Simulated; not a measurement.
## Ligand exchange: In(CH3)(OH)2 + Hf(CH3)(OH)3 → In(OH)3 + Hf(CH3)2(OH)2

Species: In(CH3)(OH)2, singlet; Hf(CH3)(OH)3, singlet; In(OH)3, singlet; Hf(CH3)2(OH)2, singlet. The partners trade CH3 for OH: In–CH3 and Hf–OH bonds give way to In–OH and Hf–CH3.

Shapes, held fixed at every level: PBE0-D4/def2-TZVP. Flexible molecules stand in one conformer, not always the lowest. Programs: an electronic-structure code. The zero-point and thermal change to 298 K, harmonic and unscaled (PBE0-D4/def2-TZVP), is -2.8 kJ/mol.

| level | kind | ΔH(298 K) (kJ/mol) | less CCSD(T)/def2-TZVPP | core time (sum over the molecules) |
| --- | --- | --- | --- | --- |
| HF/def2-TZVPP | Hartree–Fock | +148.2 | +1.1 | – |
| SPW92/def2-TZVPP | LDA | +154.0 | +6.9 | 21 s |
| B3LYP-D4/def2-TZVPP | global hybrid | +148.3 | +1.2 | 64 s |
| BHLYP-D4/def2-TZVPP | global hybrid | +151.4 | +4.3 | 45 s |
| PBE0-D4/def2-TZVPP | global hybrid | +146.5 | -0.6 | 42 s |
| MP2/def2-SVP | perturbation theory | +154.9 | +7.8 | – |
| CCSD(T)/def2-TZVPP | coupled cluster or CI | +147.1 | 0.0 | 48 min |

The highest level, CCSD(T)/def2-TZVPP, gives ΔH(298 K) = +147.1 kJ/mol; the levels span +146.5 to +154.9. The column of differences is taken from that level and isn't an error. No measured value is set beside it here. For atoms past krypton def2 sets carry core potentials with scalar relativity. Outer-core shells of Hf, In are correlated, in sets that cover them unevenly. Core time is wall time times threads, on shared x86 and Arm servers, and rough.

Run times: 28 timed runs behind this (inputs of 7 to 13 atoms) took 1 s to 4.6 min of wall time each (median 4.2 s), on 2 to 8 threads of AMD EPYC 7B13 or Intel Xeon Platinum 8488C (where recorded), plus one NVIDIA H100 GPU for one of the runs. Some hosts and some GPUs were shared, and the program was a development build.
